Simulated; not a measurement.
A set of 12 reactions (ligand exchange), with CCSD(T)/CBS values in kJ/mol:

```tsv
reaction	ΔE
`N[SiH](O)F` + `N[SiH](O)Cl` → `N[Si@H](Cl)O[Si@@H](N)O` + H–F	24.9
`O=[C]([SiH3])[SnH3]` + `N1[SiH2]P1` → `[SiH3]N1[SiH2]P1` + `O=[CH][SnH3]`	-86.3
`[Na][Cl]` + NH₃ → `[NH2][Na]` + HCl	222.2
`FB[SiH3]` + `C#C[SeH]` → `C#C[Se]BF` + SiH₄	-102.8
`CO[SiH](N)F` + H₂Se → `CO[SiH](F)[SeH]` + NH₃	7.4
`BC[SiH2]O` + `N[SiH](F)F` → `BN[SiH](F)F` + `C[SiH2]O`	-115.5
`CO[SiH](F)O[SiH2]F` + `N[SiH2][SiH3]` → `F[SiH2]N[SiH2][SiH3]` + `CO[SiH](O)F`	46.4
`BC[SiH2]O` + `[SiH3][SiH2]S` → `O[SiH2]S[SiH2][SiH3]` + `BC`	-58.4
`N=CC(O)=C[SiH3]` + `NC(=O)S` → `O=C(S)N[SiH3]` + `C=C(O)C=N`	-78.0
`C=C=C(F)BC` + `CC(=O)O` → `CBOC(C)=O` + `C=C=CF`	-69.0
`[SiH3]O[CH2][ZnH]` + `N[SiH2]O[SiH3]` → `[SiH3]N[SiH2]O[SiH3]` + `O[CH2][ZnH]`	40.2
`OB(F)[NH][AlH2]` + `[NH2][GeH3]` → `OB(F)[NH][GeH3]` + `[NH2][AlH2]`	-14.6
```

Computed with an electronic-structure code on PBE0-D4/def2-TZVP structures; ΔE is electronic, products minus reactants. CBS: MP2 limit from def2 TZ/QZ plus the TZ coupled-cluster correction, frozen cores. This one scheme is used for every species. DFT in def2-TZVPP. B3LYP here is the variant with VWN-RPA as its local correlation; programs differ in this. Elements past krypton have def2 core potentials. For Ge, Na, Se, Sn outer-core shells are correlated without core-valence functions, which leaves a few kJ/mol of doubt a bond. Scalar relativity is left out up to krypton. Each species was taken in one conformer, which may not be the lowest.

Give the mean, mean absolute and largest difference (level minus CCSD(T)/CBS, kJ/mol) for: r2SCAN-D4, PBE0-D4, B3LYP-D4, ωB97M-V, B2PLYP, PBE, r2SCAN, PBE0, CCSD/def2-TZVPP, CCSD(T)/def2-TZVPP, HF/def2-QZVPP, MP2/def2-QZVPP, SCS-MP2/def2-QZVPP, HF/CBS(def2). (Estimate.)

The calculation gave: 
| level | mean | mean absolute | largest |
| --- | --- | --- | --- |
| r2SCAN-D4 | 2.8 | 3.5 | 9.2 |
| PBE0-D4 | 1.9 | 4.3 | 9.4 |
| B3LYP-D4 | 1.0 | 1.8 | 3.6 |
| ωB97M-V | 1.8 | 2.0 | 5.4 |
| B2PLYP | 2.2 | 3.0 | 10.3 |
| PBE | 4.0 | 7.8 | 18.8 |
| r2SCAN | 3.5 | 3.7 | 10.9 |
| PBE0 | 3.9 | 4.9 | 10.8 |
| CCSD/def2-TZVPP | 1.3 | 3.2 | 7.6 |
| CCSD(T)/def2-TZVPP | 0.4 | 1.6 | 4.5 |
| HF/def2-QZVPP | 5.3 | 12.2 | 34.5 |
| MP2/def2-QZVPP | -1.8 | 2.6 | -10.0 |
| SCS-MP2/def2-QZVPP | -0.6 | 2.6 | -8.9 |
| HF/CBS(def2) | 5.3 | 12.3 | 34.3 |

The largest T1 diagnostic in the set is 0.016, for `O=[C]([SiH3])[SnH3]` (customary mark 0.02).

CCSD(T)/CBS is a level of theory with its own doubt, and the functionals carry their triple-zeta basis error, so these figures describe this set and don't rank the functionals.

Wall-clock times of runs on species here (2 to 14 atoms): PBE0-D4/def2-TZVPP single point (46 runs), 0.15 to 7.5 s each on 2 to 4 threads, plus one NVIDIA H100 GPU for 3 of the runs; B97M-V/def2-TZVPP single point (37 runs), 0.45 to 19 s each on 2 to 4 threads; MP2/def2-QZVPP single point (31 runs), 7.5 to 41 s each on 2 to 4 threads, plus one NVIDIA H100 GPU for 3 of the runs; PBE0-D4/def2-TZVP vibrational analysis (36 runs), 1.2 s to 4.1 min each on 2 to 4 threads. They ran on various AMD EPYC, Arm Neoverse and Intel Xeon processors (where recorded). Some hosts and some GPUs were shared, and the program was a development build.
